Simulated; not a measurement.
Born–Oppenheimer molecular dynamics of ClH$_{6}$OPSi$_{2}$ (11 atoms, charge 0, multiplicity 1). It starts from a relaxed structure.

Computed with RKS BLYP/STO-3G.

| Item | Value |
| --- | --- |
| ensemble | NVT, Langevin thermostat |
| time step | 0.5 fs |
| steps asked | 335 |
| set temperature | 700 K |
| friction | 0.02 /fs |
| seed | 341247 |

Frames 5 fs apart, positions in Å.

Velocities at 85.0 fs (Å/ps):

```
Si -2.94 2.01 2.03
Si 1.15 3.04 0.43
Cl -3.32 -2.37 -1.16
O 0.89 -9.05 6.15
P 4.84 -1.65 11.45
H -18.82 -2.52 10.94
H 4.33 -8.73 -11.85
H 3.58 20.82 -15.81
H 47.60 -30.45 1.31
H 4.62 -21.68 13.67
H -14.21 -41.34 18.82
```

```xyz
11
Properties=species:S:1:pos:R:3 time_fs=85.0 energy_less_start_eV=0.699 T=577
Si -1.815 0.617 1.191
Si 0.368 0.442 0.471
Cl 1.934 0.291 1.925
O 0.510 -0.763 -0.738
P 2.050 -1.153 -1.410
H -2.352 1.932 1.286
H -2.377 -0.039 -0.005
H -2.129 -0.344 2.208
H 0.667 1.788 -0.166
H 1.542 -2.447 -1.998
H 2.721 -1.720 -0.182
11
Properties=species:S:1:pos:R:3 time_fs=90.0 energy_less_start_eV=0.487 T=578
Si -1.825 0.624 1.185
Si 0.370 0.457 0.476
Cl 1.913 0.282 1.918
O 0.498 -0.807 -0.718
P 2.074 -1.170 -1.357
H -2.446 1.952 1.346
H -2.437 -0.071 0.017
H -2.134 -0.257 2.281
H 0.876 1.615 -0.170
H 1.649 -2.450 -1.869
H 2.614 -1.872 -0.239
11
Properties=species:S:1:pos:R:3 time_fs=95.0 energy_less_start_eV=0.495 T=682
Si -1.826 0.622 1.163
Si 0.374 0.474 0.465
Cl 1.897 0.278 1.927
O 0.466 -0.855 -0.699
P 2.115 -1.186 -1.313
H -2.491 1.884 1.403
H -2.540 -0.010 0.095
H -2.095 -0.163 2.413
H 1.021 1.674 -0.213
H 1.716 -2.431 -1.826
H 2.552 -1.993 -0.212
11
Properties=species:S:1:pos:R:3 time_fs=100.0 energy_less_start_eV=0.559 T=649
Si -1.828 0.628 1.148
Si 0.396 0.484 0.427
Cl 1.874 0.263 1.953
O 0.430 -0.896 -0.680
P 2.157 -1.196 -1.277
H -2.449 1.910 1.465
H -2.661 0.105 0.127
H -1.999 -0.059 2.360
H 1.046 1.671 -0.172
H 1.673 -2.478 -1.951
H 2.569 -2.010 -0.072
11
Properties=species:S:1:pos:R:3 time_fs=105.0 energy_less_start_eV=0.724 T=575
Si -1.828 0.644 1.136
Si 0.406 0.497 0.370
Cl 1.864 0.247 1.976
O 0.405 -0.940 -0.675
P 2.188 -1.224 -1.239
H -2.345 1.975 1.494
H -2.784 0.174 0.043
H -1.978 -0.128 2.425
H 0.997 1.650 -0.204
H 1.708 -2.273 -1.948
H 2.516 -1.843 -0.063
11
Properties=species:S:1:pos:R:3 time_fs=110.0 energy_less_start_eV=0.675 T=785
Si -1.827 0.651 1.126
Si 0.401 0.505 0.319
Cl 1.857 0.239 2.001
O 0.408 -0.977 -0.700
P 2.202 -1.240 -1.207
H -2.082 2.021 1.451
H -2.722 0.236 0.107
H -1.902 -0.184 2.314
H 0.944 1.810 -0.415
H 1.681 -2.412 -1.964
H 2.500 -1.905 0.074
11
Properties=species:S:1:pos:R:3 time_fs=115.0 energy_less_start_eV=0.709 T=803
Si -1.806 0.662 1.118
Si 0.389 0.510 0.268
Cl 1.852 0.230 2.025
O 0.432 -0.980 -0.724
P 2.213 -1.255 -1.170
H -1.815 2.119 1.350
H -2.765 0.228 0.100
H -1.846 -0.234 2.217
H 0.748 1.732 -0.443
H 1.772 -2.516 -1.887
H 2.389 -2.084 0.011
11
Properties=species:S:1:pos:R:3 time_fs=120.0 energy_less_start_eV=1.048 T=626
Si -1.766 0.671 1.097
Si 0.366 0.493 0.243
Cl 1.847 0.237 2.039
O 0.472 -0.952 -0.754
P 2.219 -1.284 -1.139
H -1.718 2.182 1.340
H -2.864 0.292 0.091
H -1.856 -0.250 2.301
H 0.697 1.685 -0.504
H 2.041 -2.424 -1.795
H 2.333 -2.209 -0.073
11
Properties=species:S:1:pos:R:3 time_fs=125.0 energy_less_start_eV=1.144 T=620
Si -1.725 0.688 1.079
Si 0.351 0.469 0.234
Cl 1.839 0.255 2.062
O 0.526 -0.911 -0.771
P 2.232 -1.294 -1.088
H -1.737 2.037 1.353
H -2.793 0.447 0.189
H -1.850 -0.106 2.224
H 0.782 1.669 -0.584
H 2.152 -2.556 -2.104
H 2.305 -2.286 0.064
11
Properties=species:S:1:pos:R:3 time_fs=130.0 energy_less_start_eV=0.911 T=808
Si -1.693 0.690 1.063
Si 0.356 0.443 0.228
Cl 1.839 0.276 2.075
O 0.582 -0.871 -0.801
P 2.247 -1.319 -1.052
H -1.856 2.143 1.515
H -2.879 0.532 0.185
H -1.857 -0.074 2.339
H 0.813 1.581 -0.547
H 2.123 -2.257 -2.120
H 2.304 -2.176 0.027
11
Properties=species:S:1:pos:R:3 time_fs=135.0 energy_less_start_eV=0.847 T=878
Si -1.665 0.701 1.063
Si 0.374 0.412 0.229
Cl 1.826 0.302 2.083
O 0.607 -0.850 -0.846
P 2.274 -1.338 -1.021
H -1.954 2.051 1.647
H -2.884 0.518 0.183
H -1.851 -0.084 2.298
H 0.887 1.666 -0.410
H 1.980 -2.099 -2.148
H 2.301 -2.365 -0.002
11
Properties=species:S:1:pos:R:3 time_fs=140.0 energy_less_start_eV=0.991 T=785
Si -1.651 0.718 1.069
Si 0.403 0.400 0.240
Cl 1.801 0.327 2.086
O 0.613 -0.841 -0.899
P 2.309 -1.350 -0.993
H -1.889 1.904 1.718
H -2.747 0.505 0.259
H -1.873 -0.193 2.128
H 0.917 1.712 -0.231
H 1.876 -2.134 -2.253
H 2.187 -2.610 -0.151
```

Of the whole run (168 fs, mean temperature of the second half 670 K): A run of 0.17 ps of so small a system gives no equilibrium averages. Limits of this set-up: minimal basis.

The run took 30 min on 1 thread of AMD EPYC (Zen 3), with other jobs on the host, peak memory 0.11 GiB.
